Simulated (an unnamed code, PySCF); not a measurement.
C2H10FNSi2, SMILES N(C[SiH3])[SiH2]CF. Atoms are numbered in the order given.

```xyz
16

F     -2.7188     1.0264     1.0130
C     -2.5480    -0.2280     0.4277
Si    -1.2161    -0.1136    -0.9305
N      0.3441     0.3688    -0.3553
C      1.1668    -0.4109     0.5646
Si     3.0121    -0.2352     0.1408
H     -3.5170    -0.5679     0.0147
H     -2.2614    -0.9507     1.2148
H     -1.6448     0.9072    -1.9250
H     -1.1278    -1.4768    -1.5396
H      0.5721     1.3580    -0.3805
H      0.9910    -0.1604     1.6312
H      0.9070    -1.4801     0.4656
H      3.8630    -0.9169     1.1626
H      3.3607     1.2174     0.1142
H      3.2878    -0.8181    -1.2031
```
Charge 0, spin multiplicity 1.

The structure is a stationary point at B3LYP-D3(BJ)/def2-SVP. The structure was generated by enumeration, and PubChem lists no compound with its InChIKey, so it may never have been made. Other conformers were not sampled.

Two levels are set side by side: PBE-D3(BJ)/def2-SVP (unnamed code) and B3LYP-D3(BJ)/def2-SVP (unnamed code). Each level has its own optimised geometry; the coordinates shown are those of the second. Frequencies come from the Hessian of PySCF at each geometry. Differences are taken from unrounded values.

```csv
quantity,B3LYP-D3(BJ)
mean bond length (Å),1.420
bond F1–C2 (Å),1.395
bond C2–Si3 (Å),1.906
bond Si3–N4 (Å),1.731
bond N4–C5 (Å),1.460
bond C5–Si6 (Å),1.901
bond C2–H7 (Å),1.107
bond C2–H8 (Å),1.106
bond Si3–H9 (Å),1.488
bond Si3–H10 (Å),1.496
bond N4–H11 (Å),1.015
bond C5–H12 (Å),1.110
bond C5–H13 (Å),1.105
bond Si6–H14 (Å),1.494
bond Si6–H15 (Å),1.494
bond Si6–H16 (Å),1.491
highest harmonic wavenumber (cm⁻¹),3592
mean harmonic wavenumber (cm⁻¹),1211
zero-point energy (kcal/mol),72.70
```

### Question
What does PBE-D3(BJ) give, and how far is it from B3LYP-D3(BJ)? (An estimate is asked for; the answer gives what the named calculation found.)

### Answer

```json
[
 {"quantity": "mean bond length (Å)", "PBE-D3(BJ)": "1.429", "PBE-D3(BJ) minus B3LYP-D3(BJ)": "0.009"},
 {"quantity": "bond F1–C2 (Å)", "PBE-D3(BJ)": "1.398", "PBE-D3(BJ) minus B3LYP-D3(BJ)": "0.003"},
 {"quantity": "bond C2–Si3 (Å)", "PBE-D3(BJ)": "1.914", "PBE-D3(BJ) minus B3LYP-D3(BJ)": "0.008"},
 {"quantity": "bond Si3–N4 (Å)", "PBE-D3(BJ)": "1.742", "PBE-D3(BJ) minus B3LYP-D3(BJ)": "0.011"},
 {"quantity": "bond N4–C5 (Å)", "PBE-D3(BJ)": "1.459", "PBE-D3(BJ) minus B3LYP-D3(BJ)": "-0.001"},
 {"quantity": "bond C5–Si6 (Å)", "PBE-D3(BJ)": "1.910", "PBE-D3(BJ) minus B3LYP-D3(BJ)": "0.008"},
 {"quantity": "bond C2–H7 (Å)", "PBE-D3(BJ)": "1.116", "PBE-D3(BJ) minus B3LYP-D3(BJ)": "0.009"},
 {"quantity": "bond C2–H8 (Å)", "PBE-D3(BJ)": "1.116", "PBE-D3(BJ) minus B3LYP-D3(BJ)": "0.009"},
 {"quantity": "bond Si3–H9 (Å)", "PBE-D3(BJ)": "1.501", "PBE-D3(BJ) minus B3LYP-D3(BJ)": "0.013"},
 {"quantity": "bond Si3–H10 (Å)", "PBE-D3(BJ)": "1.510", "PBE-D3(BJ) minus B3LYP-D3(BJ)": "0.014"},
 {"quantity": "bond N4–H11 (Å)", "PBE-D3(BJ)": "1.023", "PBE-D3(BJ) minus B3LYP-D3(BJ)": "0.007"},
 {"quantity": "bond C5–H12 (Å)", "PBE-D3(BJ)": "1.118", "PBE-D3(BJ) minus B3LYP-D3(BJ)": "0.009"},
 {"quantity": "bond C5–H13 (Å)", "PBE-D3(BJ)": "1.113", "PBE-D3(BJ) minus B3LYP-D3(BJ)": "0.008"},
 {"quantity": "bond Si6–H14 (Å)", "PBE-D3(BJ)": "1.507", "PBE-D3(BJ) minus B3LYP-D3(BJ)": "0.013"},
 {"quantity": "bond Si6–H15 (Å)", "PBE-D3(BJ)": "1.507", "PBE-D3(BJ) minus B3LYP-D3(BJ)": "0.013"},
 {"quantity": "bond Si6–H16 (Å)", "PBE-D3(BJ)": "1.503", "PBE-D3(BJ) minus B3LYP-D3(BJ)": "0.013"},
 {"quantity": "highest harmonic wavenumber (cm⁻¹)", "PBE-D3(BJ)": "3517", "PBE-D3(BJ) minus B3LYP-D3(BJ)": "-76"},
 {"quantity": "mean harmonic wavenumber (cm⁻¹)", "PBE-D3(BJ)": "1174", "PBE-D3(BJ) minus B3LYP-D3(BJ)": "-36"},
 {"quantity": "zero-point energy (kcal/mol)", "PBE-D3(BJ)": "70.52", "PBE-D3(BJ) minus B3LYP-D3(BJ)": "-2.18"}
]
```

Exact exchange shortens and stiffens bonds; PBE has none. Differences between two approximate levels are no errors against the true value.
